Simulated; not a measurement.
Reaction (ligand exchange at a Ge–C bond): `B[CH]([GeH3])Br` + `N=C=O` → `O=C=[N][GeH3]` + `BCBr`

Program: an electronic-structure code. Geometries: PBE0-D4/def2-TZVP. ΔE: electronic, gas phase. CCSD(T)/CBS adds triple-zeta CCSD(T) − MP2 to the extrapolated MP2 energy (def2 sets, frozen cores). This one scheme is used for every species. DFT in def2-TZVPP. B3LYP here is the variant with VWN-RPA as its local correlation; programs differ in this. For Br, Ge outer-core shells are correlated without core-valence functions, which leaves a few kJ/mol of doubt a bond. Scalar relativity is left out up to krypton. One conformer a species, not always the lowest. Close contacts that the SMILES don't draw, and that count in the energies: Br···B 2.32 Å in `BCBr`.

CCSD(T)/CBS gives -54.2 kJ/mol.

Problem. Another level gave -59.8 kJ/mol. Which?
A. HF/def2-TZVPP
B. CCSD/def2-TZVPP
C. B3LYP-D4/def2-TZVPP
D. LDA (SPW92)/def2-TZVPP

Solution. B. CCSD/def2-TZVPP -59.8, LDA (SPW92) -49.7, B3LYP-D4 -55.2, HF/def2-TZVPP -75.3 kJ/mol.

Largest T1 diagnostic among the species: 0.018.

At CCSD(T), def2-SVP lies −7.0 kJ/mol from the extrapolated value and def2-TZVPP −4.4 kJ/mol. From PBE to PBE0 (25 % exact exchange), in def2-TZVPP and without D4, ΔE moves by −4.4 kJ/mol. The D4 term adds +6.1 kJ/mol with B3LYP and +3.3 kJ/mol with PBE0; it sums over pairs of atoms, weighted by their polarisabilities, and B3LYP, whose exchange is more repulsive, gets the larger term.

CCSD(T)/CBS has its own doubt, a few kJ/mol and more with outer-core shells, so smaller differences from it don't rank the levels.

Wall times of runs on species here (4 to 10 atoms): PBE0-D4/def2-TZVPP single point (4 runs), 1 to 3.9 s each; PBE0-D4/def2-TZVP vibrational analysis (4 runs), 16 s to 3.2 min each. They ran on 2 to 4 threads of various AMD EPYC and Arm Neoverse processors (where recorded). Some hosts were shared, and the program was a development build.
